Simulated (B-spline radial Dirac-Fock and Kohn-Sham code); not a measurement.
**Magnetic form factor of the 5d shell of Bh³⁰⁺**

System: the Bh³⁰⁺ ion, configuration [Xe] 4f14 5d9 (predicted ground configuration).

The run's input, task.json:

```json
{"items": [{
  "Z": 107,
  "q": 30,
  "cfg": [[1, 0, 2], [2, 0, 2], [2, 1, 6], [3, 0, 2], [3, 1, 6], [3, 2, 10], [4, 0, 2], [4, 1, 6], [4, 2, 10], [4, 3, 14], [5, 0, 2], [5, 1, 6], [5, 2, 9]],
  "A": 270,
  "rrms": 5.9733,
  "do": ["scatter"],
  "s": [0.0, 0.05, 0.1, 0.15, 0.2, 0.25, 0.3, 0.35, 0.4, 0.45, 0.5, 0.6, 0.7, 0.8, 0.9, 1.0, 1.1, 1.2, 1.4, 1.6, 1.8, 2.0, 2.5, 3.0, 3.5, 4.0, 5.0, 6.0],
  "pz": [0, 0.1, 0.13, 0.18, 0.24, 0.32, 0.42, 0.57, 0.76, 1.0, 1.3, 1.8, 2.4, 3.2, 4.3, 5.7, 7.6, 10.0, 14.0, 18.0, 24.0],
  "hv_scatter": [1000, 5000, 8047.8, 17479.3, 30000, 100000, 200000, 500000]
}]}
```

Launch: `python xray_run.py task.json out`

Calculated with a B-spline atomic structure program, using relativistic Hartree-Fock (Dirac-Fock) wave functions, averaged over the configuration. ⟨j_K⟩ is the integral of the 5d radial density with the spherical Bessel function j_K(4πsr), s = sin θ/λ.

| s (Å⁻¹) | ⟨j0⟩ | ⟨j2⟩ | ⟨j4⟩ |
| --- | --- | --- | --- |
| 0 | 1.0000 | 0.0000 | 0.0000 |
| 0.05 | 0.9929 | 0.0028 | 0.0000 |
| 0.1 | 0.9718 | 0.0112 | 0.0000 |
| 0.15 | 0.9374 | 0.0247 | 0.0002 |
| 0.2 | 0.8910 | 0.0427 | 0.0007 |
| 0.25 | 0.8342 | 0.0642 | 0.0016 |
| 0.3 | 0.7688 | 0.0882 | 0.0031 |
| 0.35 | 0.6969 | 0.1136 | 0.0055 |
| 0.4 | 0.6209 | 0.1391 | 0.0089 |
| 0.45 | 0.5428 | 0.1637 | 0.0135 |
| 0.5 | 0.4649 | 0.1863 | 0.0192 |
| 0.6 | 0.3173 | 0.2220 | 0.0344 |
| 0.7 | 0.1904 | 0.2411 | 0.0535 |
| 0.8 | 0.0920 | 0.2421 | 0.0748 |
| 0.9 | 0.0244 | 0.2264 | 0.0958 |
| 1 | -0.0143 | 0.1978 | 0.1141 |
| 1.1 | -0.0291 | 0.1611 | 0.1274 |
| 1.2 | -0.0265 | 0.1215 | 0.1344 |
| 1.4 | 0.0050 | 0.0506 | 0.1286 |
| 1.6 | 0.0391 | 0.0059 | 0.1022 |

Radial moments of the shell: ⟨r²⟩ = 0.3876, ⟨r⁴⟩ = 0.2093, ⟨r⁶⟩ = 0.1441 in powers of bohr.
